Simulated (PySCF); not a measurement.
Isomers of C6H9NS. Method used: PBE0-D3(BJ)/def2-SVP geometry optimisation, gas phase in PySCF. One conformer each; no zero-point energy, no entropy. No frequencies were run at this level. Point groups hold within 0.08 Å.

Task: Rank from lowest to highest electronic energy at this level (kJ/mol).
A. `[N:1]#[C:2][C:3]1([SH:4])[CH2:5][CH2:6][CH2:7][CH2:8]1` with C2–C3–S4–H -57°, C2–C3–C5–C6 105°, C3–C5–C6–C7 37°, C5–C6–C7–C8 -44°, C6–C7–C8–C3 34°
B. `[CH3:1][CH:2]([CH3:3])[c:4]1[cH:5][cH:6][s:7][n:8]1` with C1–C2–C4–C5 -63°
C. `[H]/[N:1]=[CH:2]\[C@H:3]1[CH2:4][CH2:5][C:6](=[S:7])[CH2:8]1` with N1–C2–C3–C4 116°, C2–C3–C4–C5 83°, C3–C4–C5–C6 28°, C4–C5–C6–S7 171°, C5–C6–C8–C3 -14°
D. `[CH3:1][C@@H:2]([SH:3])[C@@H:4]1[CH2:5][C@@H:6]1[C:7]#[N:8]` with C1–C2–S3–H -55°, C1–C2–C4–C5 157°

Result: B (0.0), A (25.2), C (68.9), D (95.2).

As drawn, the lowest has an aromatic ring, which the highest lacks; the highest has a three-membered ring, a C≡N group and an S–H bond, which the lowest lacks.

| SMILES | E (Eh) | E rel (kJ/mol) | dipole (D) | point group | A, B, C (MHz) |
| --- | --- | --- | --- | --- | --- |
| CC(C)c1ccsn1 | -686.19148 | 0.0 | 2.25 | Cs | 3927, 1072, 1030 |
| N#CC1(S)CCCC1 | -686.18190 | 25.2 | 3.63 | C1 | 2193, 1540, 1192 |
| [H]/N=C\[C@H]1CCC(=S)C1 | -686.16522 | 68.9 | 3.10 | C1 | 3620, 986.2, 889.0 |
| C[C@@H](S)[C@@H]1C[C@@H]1C#N | -686.15521 | 95.2 | 2.72 | C1 | 2858, 1088, 922.7 |

Task: As an exercise, what shares would exp(−E/RT) give at 2000 K from these electronic energies alone (no entropy, no degeneracies)?

Result: RT = 16.629 kJ/mol: CC(C)c1ccsn1 80.7 %, N#CC1(S)CCCC1 17.8 %, [H]/N=C\[C@H]1CCC(=S)C1 1.3 %, C[C@@H](S)[C@@H]1C[C@@H]1C#N 0.3 %.

Run times: 4 timed runs behind this (PBE0-D3(BJ)/def2-SVP geometry optimisation; inputs of 17 atoms) needed 43 to 74 s of wall time each, on one thread of AMD EPYC 7R13 or AMD EPYC 9R45 (where recorded). Some hosts were shared, so the times are rough.
